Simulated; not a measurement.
System: SrCl2, net charge 0, singlet state. SMILES: [Cl][Sr][Cl]

Atoms: Sr1, Cl2, Cl3. Bonds: Sr1-Cl2, Sr1-Cl3.

Optimised bond lengths (Å) and angles (degrees) at several levels: PBE/def2-TZVP with the program; r2SCAN/def2-TZVP with the program; B3LYP-D3(BJ)/def2-TZVP with the program.

```csv
coordinate,PBE/def2-TZVP,r2SCAN/def2-TZVP,B3LYP-D3(BJ)/def2-TZVP
Sr1-Cl2,2.603,2.608,(withheld)
Cl2-Sr1-Cl3,138.2,141.8,(withheld)
```

Some entries are withheld; supply them.


- Sr1-Cl2, B3LYP-D3(BJ)/def2-TZVP: 2.621
- Cl2-Sr1-Cl3, B3LYP-D3(BJ)/def2-TZVP: 143.8
